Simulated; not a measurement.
## One elementary step

Start structure (CH₄Cl₂Si, singlet), relaxed at PBE0-D4/def2-TZVP:

```csv
atom,x (Å),y (Å),z (Å)
Si1,-0.8129,0.0792,0.0832
Cl2,-1.6188,-1.8009,-0.0361
C3,1.0053,0.0015,-0.2333
H4,1.1960,-0.4004,-1.2312
H5,-1.5430,0.9332,-0.8761
Cl6,-1.1603,0.8280,1.9586
H7,1.4409,1.0013,-0.1669
H8,1.4929,-0.6418,0.5018
```

The step: CH₄Cl₂Si ([CH3][SiH]([Cl])[Cl]) → CH₃ClSi ([CH2][SiH][Cl]) + HCl; bonds formed: Cl2–H4; bonds broken: Si1–Cl2, C3–H4. Computed with an electronic-structure code (basis: def2-TZVPP and def2-QZVPP); correlated methods freeze the cores. Extrapolation: Hartree–Fock as exp(−7.88 √X), correlation as X^−2.97. Energies below are by CCSD(T) at an estimated basis limit (MP2 extrapolated from triple and quadruple zeta, plus CCSD(T) − MP2 in triple zeta).

Q: What are the electronic barrier and the energy of the step, from the start structure to the end structure? (An estimate is asked for; the value comes from the calculation.)

A: By the calculation: Barrier 85.19 kcal/mol; step energy 77.65 kcal/mol (uphill); reverse barrier, their difference, 7.55 kcal/mol. Barrier and step energy count from the start structure, the reverse barrier from the end structure.

The saddle point: One imaginary mode of 502i cm⁻¹.
```json
{"pair": "Cl2–H4", "start (Å)": "3.36", "saddle (Å)": "1.44", "end (Å)": "1.31"}
{"pair": "Si1–Cl2", "start (Å)": "2.05", "saddle (Å)": "2.87", "end (Å)": "3.95"}
{"pair": "C3–H4", "start (Å)": "1.09", "saddle (Å)": "1.72", "end (Å)": "2.11"}
```

Zero-point energy (harmonic, PBE0-D4): ZPE is 30.80 kcal/mol at the start and 25.93 kcal/mol at the saddle, so the barrier goes from 85.19 to 80.33 kcal/mol.

First-order rate constant out of the start structure at 298 K by transition-state theory, with harmonic vibrational free energies alone and no tunnelling: ΔA‡ = 80.17 kcal/mol, so k = (kB T/h) exp(−ΔA‡/kB T) ≈ 10^-46 s⁻¹ (an order of magnitude at best: rotation, the number of equivalent paths and anharmonicity are left out).

The T1 diagnostic stays at or below 0.014.

Labels in which every atom is bracketed show which atoms are joined, not bond orders.

For scale, one of the runs: CCSD(T)/def2-TZVPP, 213 basis functions, launched by `dft run in.yaml --threads 4 --pin off --events-out ev --progress --plain --max-ram 9574MiB`. Hardware: 4 CPU threads of an Intel Xeon Platinum 8375C, shared host. Wall time 33 s; peak host memory 2.7 GiB.
